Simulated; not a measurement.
The gradient vanishes at this geometry of TeH2 (point group C2v).

```xyz
3

Te     0.0000     0.0000    -0.7749
H      1.1732     0.0000     0.3874
H     -1.1732     0.0000     0.3874
```
Charge 0, spin multiplicity 1.

Question: Minimum or saddle, according to frozen-core CCSD(T)/def2-TZVP with def2 ECPs, restricted?

Answer: Minimum. Modes (cm⁻¹): 901, 2166, 2176. Frozen orbitals beyond the core potentials: 4.
